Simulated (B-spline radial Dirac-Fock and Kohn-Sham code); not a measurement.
## Elastic scattering of 25 keV positrons by atomic plutonium

The computed values come from a radial finite-basis atomic code: relativistic (Dirac) partial waves in the static field of the Dirac-Fock atom, without polarisation or absorption potentials.

| θ (°) | dσ/dΩ (Å²/sr) |
| --- | --- |
| 5 | 3.54 |
| 10 | 0.430 |
| 15 | 0.121 |
| 20 | 0.0482 |
| 25 | 0.0239 |
| 30 | 0.0134 |
| 35 | 0.00808 |
| 40 | 0.00518 |
| 45 | 0.00349 |
| 50 | 0.00245 |
| 55 | 0.00178 |
| 60 | 0.00134 |
| 65 | 0.00103 |
| 70 | 0.000811 |
| 75 | 0.000653 |
| 80 | 0.000535 |
| 85 | 0.000446 |
| 90 | 0.000377 |
| 95 | 0.000323 |
| 100 | 0.000280 |
| 105 | 0.000246 |
| 110 | 0.000218 |
| 115 | 0.000196 |
| 120 | 0.000177 |
| 125 | 0.000162 |
| 130 | 0.000149 |
| 135 | 0.000139 |
| 140 | 0.000130 |
| 145 | 0.000123 |
| 150 | 0.000117 |
| 155 | 0.000113 |
| 160 | 0.000109 |
| 165 | 0.000106 |
| 170 | 0.000104 |
| 175 | 0.000103 |

The total elastic cross section is 0.687 Å², the first transport cross section 0.00892 Å² and the second, weighted with (3/2) sin²θ, 0.0201 Å². The mean deflection is ⟨1 − cos θ⟩ = 0.0130, and 0.18 % of the collisions scatter beyond 90°.
